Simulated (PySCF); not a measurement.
Ga(H)(OH)2(SH2) (GaH₅O₂S), SMILES S.[GaH]([OH])[OH] (of its parts, which are bonded in the computed structure), neutral, multiplicity 1. Atoms are numbered in the order given.

```xyz
9

Ga     0.7041     0.1965    -0.2252
H      1.8526    -0.7985    -0.5576
O      0.6056     1.2656     1.2305
H      1.2988     1.1189     1.8858
O     -0.4118     0.8168    -1.5157
H     -0.7269     1.7081    -1.3145
S     -1.3928    -1.4723     0.5195
H     -1.6623    -0.5164     1.4398
H     -1.8543    -0.7059    -0.5028
```
Charge 0, spin multiplicity 1.

Coordinates come from a B3LYP-D3(BJ)/def2-SVP optimisation. The structure was generated by enumeration; whether it is a known compound was not checked. Other conformers were not sampled.

Two levels are set side by side: PBE/pcSseg-1 (PySCF) and PBE0/pcSseg-1 (PySCF). GIAO shifts against H2O (¹⁷O), H2S (³³S), TMS (¹H) at the same level; non-relativistic, no solvent, atoms listed together averaged. Differences are taken from unrounded values.

```tsv
quantity	PBE0
δ(¹H) of H2 (ppm)	5.38
δ(¹⁷O) of O3, O5 (ppm)	64.2
δ(¹H) of H4, H6 (ppm)	1.86
δ(³³S) of S7 (ppm)	89.0
```

Task: What does PBE give, and how far is it from PBE0? (The exact figures need the calculation; the answer reports its results.)

Result: 
```
quantity                  PBE  PBE minus PBE0
----------------------  -----  --------------
δ(¹H) of H2 (ppm)        5.77            0.38
δ(¹⁷O) of O3, O5 (ppm)   85.2            21.0
δ(¹H) of H4, H6 (ppm)    2.18            0.32
δ(³³S) of S7 (ppm)      111.5            22.4
```

Rough cost on one machine, each run with all the roots and properties that it gave: PBE0 against PBE about 3 times.
